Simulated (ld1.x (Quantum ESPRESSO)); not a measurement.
**Pseudopotential generation for Am: ultrasoft, LDA (PZ), scalar-relativistic.**

```json
{
  "Element": "Am (Z = 95)",
  "Generator": "ld1.x (Quantum ESPRESSO) 7.5",
  "Type": "ultrasoft",
  "Functional": "LDA (PZ)",
  "Relativity": "scalar-relativistic",
  "Frozen core": "[Xe] 4f14 5d10 5f7",
  "Valence charge": "10",
  "Reference configuration": "6s2 6p6 6d0 7s1 7p0 (charge +1)",
  "Partial waves": "6s (bound): rcut 2.20, rcutus 2.50 bohr; 7s (bound): rcut 2.20, rcutus 2.50 bohr; 6p (bound): rcut 2.25, rcutus 2.45 bohr; 7p (bound, empty): rcut 2.25, rcutus 2.45 bohr; 6d (bound, empty): rcut 3.60, rcutus 4.20 bohr; 6d channel at 4.7 Ry: rcut 3.60, rcutus 4.20 bohr",
  "Local potential": "all-electron potential smoothed inside 3.65 bohr (lloc = -1)",
  "Core correction": "a·sin(br)/r model core inside 1.10 bohr",
  "Augmentation charge": "PSQ, radius 2.25 bohr"
}
```

All-electron outer shells of the reference configuration (LDA (PZ), scalar-relativistic, ld1.x):

```
shell  level (eV)  outermost node (bohr)  outermost maximum (bohr)
   6s      -57.48                   0.73                      1.26
   6p      -29.43                   0.83                      1.52
   7s       -9.34                   1.65                      3.23
   5f       -9.03                   0.41                      0.96
   6d       -7.00                   1.01                      2.33
   7p       -5.22                   2.11                      4.41
```

**Question.** Estimate the cutoffs (Ry, on a coarse ladder) from which the occupation-weighted sum of valence levels, in a spherical-Bessel basis at the reference potential, stays within 10 and 1 mRy of its value at 400 Ry.

**Answer.** 15 Ry and 25 Ry.

**Question.** Does the potential have ghost states?

**Answer.** No extra level below or beside the all-electron valence levels (s, p, d, f tested).

**Question.** Is the overlap operator S = 1 + Σ q|β⟩⟨β| positive definite (Bessel basis up to 400 Ry)?

**Answer.** Yes: its lowest eigenvalue is 0.10 (d channel).

Test run stopped at test 1 of 9 (negative rho).

Run time: the run behind this took 1.1 s of wall time on one thread (processor not recorded).
